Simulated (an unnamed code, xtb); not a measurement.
## C3H9Al: 3 structures ranked

3 gas-phase structures of C3H9Al, from a drawn sample of its isomers (lower ones may exist). Each was relaxed with GFN2-xTB; where two conformers were screened, the lower at r2SCAN-D4/def2-SVP is listed:

A. `CC[CH2][AlH2]`, a singlet
B. `[CH3][Al]([CH3])[CH3]`, a singlet
C. `C[CH2][AlH][CH3]`, a singlet

Question: Make a reasoned guess at their ranking by r2SCAN-D4/def2-SVP single-point energy.

Answer: Calculated order at r2SCAN-D4/def2-SVP: B (0.0), C (15.4), A (24.5) kcal/mol.

Energies above the lowest of each column, in kcal/mol; the last columns are at PBE0-D4/def2-SVP geometries and were run for some of them only (a dash: not run or not comparable):

| structure | GFN2-xTB | HF/STO-3G | r2SCAN-D4/def2-SVP | PBE0-D4/def2-SVP |
| --- | --- | --- | --- | --- |
| B | 18.2 | 0.0 | 0.0 | 0.0 |
| C | 12.6 | 17.6 | 15.4 | 12.5 |
| A | 0.0 | 32.7 | 24.5 | – |

PBE0-D4/def2-SVP puts B lowest of those it was run on; GFN2-xTB picks A. Flexible structures stand in one conformer each, not always the lowest. Frequencies (PBE0-D4/def2-SVP) were run for C alone.

Programs: unnamed code, xtb 6.7.1.

Wall-clock times with 13 atoms in the input: unnamed code (11 runs), 0.12 s to 2 min each. They ran on 2 threads of Arm Neoverse V2. The times give a sense of scale. The hosts were shared with other jobs. The unnamed code was a development build.
